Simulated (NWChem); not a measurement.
```csv
,SMILES,formula,geometry optimised at
A,[SiH3][Pb][Br],"PbSiH3Br, singlet",PBE0/def2-SVP
B,C/C=C\F,C3H5F,PBE-D3(BJ)/def2-SVP
C,COC=C(F)F,C3H4F2O,PBE-D3(BJ)/def2-SVP
D,[Au]([S]C)<-[NH3],CH6AuNS,PBE0/def2-SVP
```

Task: Rank by dipole moment, lowest first, as NWChem gives it at M06/def2-SVP; def2 core potentials past Kr. Flexible species stand in one conformer each, which need not be the lowest.

Result: B (1.41 D), C (2.57 D), A (3.80 D), D (7.39 D)
